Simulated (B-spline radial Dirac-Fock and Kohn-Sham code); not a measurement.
# Ionisation of each subshell: Am³⁵⁺

System: the Am³⁵⁺ ion in the configuration [Kr] 4d10 4f14; nuclear rms radius 5.9048 fm (A = 243).

Method: Dirac-Fock ΔSCF + Breit + QED. Computed with a radial finite-basis atomic code. Correlation energy is missing from these numbers. Energies are counted from the vacuum level.

All terms are in eV, carry their sign (relaxation lowers the binding energy) and add up to the binding energy; ⟨r⟩ is the mean radius of the orbital in the initial state.

```
  subshell  −ε (Koopmans)  relaxation    Breit  self-energy  vacuum polarisation  binding energy  ⟨r⟩ (bohr)
    K (1s)       127054.7      -88.51  -536.02      -389.56               101.94        126142.6       0.013
   L1 (2s)        25123.0      -46.58   -68.01       -65.26                16.54         24959.7       0.054
L2 (2p1/2)        24271.9      -52.40  -112.54        -6.88                 2.21         24102.3       0.043
L3 (2p3/2)        19767.6      -45.94   -58.70        -6.17                -0.46         19656.3       0.054
   M1 (3s)         7297.8      -20.66   -14.18       -15.47                 3.92          7251.4       0.140
M2 (3p1/2)         6911.1      -22.20   -23.55        -2.11                 0.59          6863.9       0.131
M3 (3p3/2)         5850.2      -18.87   -11.68        -1.74                -0.13          5817.8       0.150
M4 (3d3/2)         5247.6      -22.32   -10.65         0.83                -0.15          5215.3       0.129
M5 (3d5/2)         5037.3      -21.23    -7.24         0.31                -0.14          5008.9       0.135
   N1 (4s)         2702.4       -4.53    -3.85        -4.31                 1.10          2690.8       0.301
N2 (4p1/2)         2525.0       -4.74    -6.21        -0.57                 0.17          2513.7       0.299
N3 (4p3/2)         2233.5       -3.54    -2.89        -0.48                -0.04          2226.6       0.332
N4 (4d3/2)         1951.7       -3.89    -2.37         0.20                -0.04          1945.6       0.325
N5 (4d5/2)         1897.3       -3.53    -1.51         0.06                -0.03          1892.3       0.335
N6 (4f5/2)         1528.6       -4.36    -0.71         0.17                -0.02          1523.7       0.316
N7 (4f7/2)         1513.9       -4.14    -0.31         0.12                -0.02          1509.5       0.321
```

For the deepest level, K (1s), the Breit terms make up -0.425 % of the binding energy, QED -0.228 % and orbital relaxation -0.070 %.

Spin-orbit splittings: 2p 4446.0 eV, 3p 1046.1 eV, 3d 206.3 eV, 4p 287.1 eV, 4d 53.24 eV, 4f 14.15 eV.

Going to the tabulated ground configuration of the next ion removes an electron from N7 (4f7/2), computed at 1509.5 eV. NIST lists 1410 ± 70 eV as the ionisation energy of this species (theoretical), -99.52 eV from the computed value.
